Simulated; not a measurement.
Q: The hassium ion Hs2+, configuration [Rn] 5f14 6d5 7s1. Method: non-relativistic Kohn-Sham, BLYP, spin-unpolarised, spherical densities, point nucleus; relativity is left out, which matters for an element this heavy; computed with a radial shooting solver on a logarithmic mesh with Libxc functionals. Some entries of the table are withheld. Estimate them.

orbital,occ.,eigenvalue (hartree),<1/r> (bohr^-1)
1s,2,-5151.470,107.4
2s,2,(1),25.65
2p,6,-898.4836,25.71
3s,2,-246.0389,10.25
3p,6,-233.2613,10.22
3d,10,(2),10.19
4s,2,-68.19188,4.791
4p,6,-61.95690,(3)
4d,10,-50.23986,4.598
4f,14,-33.75149,4.413
5s,2,-16.43851,2.338
5p,6,-13.76779,2.254
5d,10,(4),2.071
6s,2,-3.01422,1.026
5f,14,-2.89754,1.700
6p,6,-2.18440,(5)
6d,5,-0.93185,(6)
7s,1,-0.66924,0.4046

A: 
(1) 2s eigenvalue (hartree): -923.6719
(2) 3d eigenvalue (hartree): -209.3619
(3) 4p <1/r> (bohr^-1): 4.725
(4) 5d eigenvalue (hartree): -8.94265
(5) 6p <1/r> (bohr^-1): 0.9307
(6) 6d <1/r> (bohr^-1): 0.6974

Timing: the run behind this took 0.19 s on one thread (processor not recorded).
